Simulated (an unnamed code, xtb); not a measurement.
One start, two levels: F5OSi2 (intended: SMILES F[Si](F)O[Si](F)(F)F), every atom displaced at random, sigma 0.20 A.

```xyz
8

F      1.3240     1.4638    -1.4009
Si    -0.1037     1.1730    -1.8476
F     -1.2479     1.5962    -1.3337
O     -0.2298    -0.6138    -0.6401
Si     0.0318    -0.9402     0.6126
F     -0.4275     0.5681     1.9850
F      1.5830    -1.3846     1.2637
F     -0.9300    -1.8624     1.3611
```
Charge 0, spin multiplicity 2.

With GFN2-xTB in xtb 6.7.1 the first stationary point (very flat minimum (lowest mode 3i cm⁻¹; its symmetry is not resolved)) lies 203.6 kcal/mol below the start; the intended bonds are there; point group C1.

Question: What does PBE0/def2-TZVP, unrestricted in the unnamed code give from the same start?

Answer: The same connectivity: the first stationary point (very flat minimum (lowest mode 4 cm⁻¹; its symmetry is not resolved)) lies 204.3 kcal/mol below the start; the intended bonds are there; point group C1.
Distances (Å): F1–Si2 1.583, Si2–F3 1.582, Si2–O4 1.621, O4–Si5 1.598, Si5–F6 1.564, Si5–F7 1.568, Si5–F8 1.566; angles (°): F1–Si2–F3 107.5, F1–Si2–O4 108.2, F3–Si2–O4 107.7, Si2–O4–Si5 157.1, O4–Si5–F6 109.8, O4–Si5–F7 110.7, O4–Si5–F8 110.4, F6–Si5–F7 108.8, F6–Si5–F8 108.7, F7–Si5–F8 108.4. GFN2-xTB: This xTB method has no spin polarisation; the multiplicity only sets the occupations.
PBE0: <S²> = 0.75. Bonds are judged by distance (1.2 times the sum of covalent radii, 1.32 for bridging hydrogen, 1.5 where pieces are held stiffly; atoms across a flat four-ring of two O, N, S or halogen bridges, and doubly bridged s-block atoms, are not joined).
